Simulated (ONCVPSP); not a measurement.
# Plane-wave convergence, ONCV potential for Th

```json
{"Element": "thorium (Th)", "Generator": "ONCVPSP 4.0.1", "Type": "optimised norm-conserving Vanderbilt (ONCV)", "Functional": "PBE", "Relativity": "scalar-relativistic", "Frozen core": "[Xe] 4f14 5d10", "Valence charge": "12", "Reference configuration": "6s2 6p6 6d2 7s1 7p1", "Partial waves": "6s+7s: rc 2.85 bohr, ncon 5, nbas 8, qcut 4.4 1/bohr, 2 projectors; 6p+7p: rc 2.40 bohr, ncon 3, nbas 6, qcut 5.6 1/bohr, 2 projectors; 6d: rc 2.65 bohr, ncon 4, nbas 8, qcut 3.7 1/bohr, 2 projectors, debl 2.7 Ha; f scattering state at 0.35 Ha: rc 3.10 bohr, ncon 3, nbas 7, qcut 3.4 1/bohr, 2 projectors, debl 2.2 Ha", "Local potential": "polynomial inside 2.15 bohr (lpopt 2, dvloc0 3 Ha)", "Core correction": "none"}
```

In the f channel the program set the typed energies aside and used -0.187, 2.013 Ha.

Problem. For each optimised wave give the share of its norm inside rc, the residual kinetic energy above qcut (Ha) and the cutoffs (Ha) for errors of 10, 1, 0.1 and 0.01 mHa per electron.

Solution.

```tsv
wave	norm inside rc	residual KE	10 mHa	1 mHa	0.1 mHa	0.01 mHa
6s	0.987	3.5e-05	5.2	7.4	9.1	18.4
7s	0.177	5.2e-05	4.5	7.3	9.3	19.1
6p	0.822	1.9e-06	6.9	10.3	12.4	14.1
7p	0.037	3.1e-07	2.5	8.1	11.0	13.1
6d	0.433	4.1e-05	3.2	4.3	5.6	25.0
d projector 2	0.137	8.2e-04	5.1	6.1	25.6	41.8
f projector 1	0.953	5.2e-02	17.8	31.1	67.8	not reached
f projector 2	0.222	6.7e-01	29.2	48.8	100.8	not reached
```

The occupied waves need 10 Ha and 12 Ha for 1 and 0.1 mHa. The cutoffs count occupied waves only; projector 2 of the f channel, the hardest unoccupied one, needs 49 Ha at the loose tolerance.

Cost: the ONCVPSP run behind this took 7.9 s (wall time) on one thread (processor not recorded).
